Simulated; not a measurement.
A set of 12 reactions (ligand exchange), with CCSD(T)/CBS values in kJ/mol:

| reaction | ΔE |
| --- | --- |
| `COB(S)Br` + H–F → `COB(F)Br` + H₂S | -67.3 |
| `OB[SiH](O)F` + `OBF` → `OBOBF` + `O[SiH2]F` | -141.9 |
| `[SiH3][O][In]([SH])[Br]` + `BN` → `BN[SiH3]` + `[OH][In]([SH])[Br]` | 64.3 |
| `[AlH2][CH2]C[TeH]` + PH₃ → `P[TeH]` + `C[CH2][AlH2]` | -59.3 |
| `[CH3][GeH]([NH2])[CH]=O` + H–F → `[CH3][GeH]([F])[CH]=O` + NH₃ | -55.6 |
| `[CH3][GeH]([CH3])[SiH3]` + H₂S → `[CH3][GeH]([SiH3])[SH]` + CH₄ | -69.5 |
| `BO[SiH2]N` + `N[Si](O)(F)F` → `N[SiH2]O[Si](N)(F)F` + `BO` | -24.2 |
| `[AlH2][SiH2][CH2][SnH3]` + `[OH][AlH2]` → `[AlH2][O][SiH2][AlH2]` + `[CH3][SnH3]` | -69.6 |
| `O[Si]([SiH3])(Cl)Cl` + `OB(S)S` → `[SiH3]OB(S)S` + `O[SiH](Cl)Cl` | -91.0 |
| `O[CH2][Al]([OH])[Cl]` + HCl → `[OH][Al]([Cl])[Cl]` + CH₃OH | -175.3 |
| `B[SiH]([SiH3])Cl` + `NB(O)Cl` → `BOB(N)Cl` + `[SiH3][SiH2]Cl` | -135.0 |
| `N#[C][Al]([F])[F]` + `OCC(F)(F)F` → `[F][Al]([F])[O]CC(F)(F)F` + `C#N` | -85.5 |

Program: an electronic-structure code. Geometries: PBE0-D4/def2-TZVP. ΔE: electronic, gas phase. CBS: MP2 limit from def2 TZ/QZ plus the TZ coupled-cluster correction, frozen cores. This one scheme is used for every species. Functionals use def2-TZVPP. B3LYP here is the variant with VWN-RPA as its local correlation; programs differ in this. Elements past krypton have def2 core potentials. For Br, Ge, In, Sn, Te outer-core shells are correlated without core-valence functions, which leaves a few kJ/mol of doubt a bond. Scalar relativity is left out up to krypton. One conformer a species, not always the lowest. Close contacts that the SMILES don't draw, and that count in the energies: H···Al 1.96 Å in `[AlH2][SiH2][CH2][SnH3]`; F···Al 2.03 Å in `[F][Al]([F])[O]CC(F)(F)F`.

(1) Give the mean, mean absolute and largest difference (level minus CCSD(T)/CBS, kJ/mol) for: PBE-D4, r2SCAN-D4, B3LYP-D4, ωB97X-V, ωB97M-V, B2PLYP, r2SCAN, B3LYP, HF/def2-TZVPP, SCS-MP2/def2-TZVPP, CCSD(T)/def2-TZVPP, MP2/def2-QZVPP, SCS-MP2/def2-QZVPP, MP2/CBS(def2). (Best estimate.)

The largest T1 diagnostic in the set is 0.014, for `C#N` (customary mark 0.02).

CCSD(T)/CBS is a level of theory with its own doubt, and the functionals carry their triple-zeta basis error, so these figures describe this set and don't rank the functionals.

Answers

(1) The calculation gave: 
```json
{"level": "PBE-D4", "mean": "5.6", "mean absolute": "10.2", "largest": "27.6"}
{"level": "r2SCAN-D4", "mean": "-2.3", "mean absolute": "4.4", "largest": "-11.6"}
{"level": "B3LYP-D4", "mean": "-3.6", "mean absolute": "5.2", "largest": "-13.9"}
{"level": "ωB97X-V", "mean": "-1.9", "mean absolute": "3.9", "largest": "-11.0"}
{"level": "ωB97M-V", "mean": "-2.6", "mean absolute": "3.5", "largest": "-10.6"}
{"level": "B2PLYP", "mean": "-4.6", "mean absolute": "5.8", "largest": "-18.4"}
{"level": "r2SCAN", "mean": "-2.6", "mean absolute": "4.8", "largest": "-12.8"}
{"level": "B3LYP", "mean": "-5.4", "mean absolute": "8.2", "largest": "-25.7"}
{"level": "HF/def2-TZVPP", "mean": "-15.5", "mean absolute": "19.4", "largest": "-56.9"}
{"level": "SCS-MP2/def2-TZVPP", "mean": "-3.1", "mean absolute": "5.1", "largest": "-13.1"}
{"level": "CCSD(T)/def2-TZVPP", "mean": "0.1", "mean absolute": "2.0", "largest": "-5.2"}
{"level": "MP2/def2-QZVPP", "mean": "-1.1", "mean absolute": "3.2", "largest": "-7.8"}
{"level": "SCS-MP2/def2-QZVPP", "mean": "-3.6", "mean absolute": "4.8", "largest": "-12.0"}
{"level": "MP2/CBS(def2)", "mean": "-0.8", "mean absolute": "3.6", "largest": "9.2"}
```

Wall-clock times of runs on species here (2 to 14 atoms): PBE-D4/def2-TZVPP single point (46 runs), 0.2 to 14 s each on 2 to 4 threads, plus one NVIDIA H100 GPU for 3 of the runs; B3LYP-D4/def2-TZVPP single point (46 runs), 0.25 to 19 s each on 2 to 4 threads, plus one NVIDIA H100 GPU for 3 of the runs; B97M-V/def2-TZVPP single point (35 runs), 0.45 to 16 s each on 2 to 4 threads, plus one NVIDIA H100 GPU for one of the runs; CCSD(T)/def2-QZVPP single point (15 runs), 0.75 s to 1.9 min each on 2 threads, plus one NVIDIA H100 GPU for 3 of the runs; CCSD(T)/def2-TZVPP single point (46 runs), 0.25 s to 7.1 min each on 2 to 4 threads, plus one NVIDIA H100 GPU for 8 of the runs; PBE0-D4/def2-TZVP vibrational analysis (33 runs), 1.2 s to 3.1 min each on 2 to 4 threads. They ran on various AMD EPYC, Arm Neoverse and Intel Xeon processors (where recorded). Some hosts and some GPUs were shared, and the program was a development build.
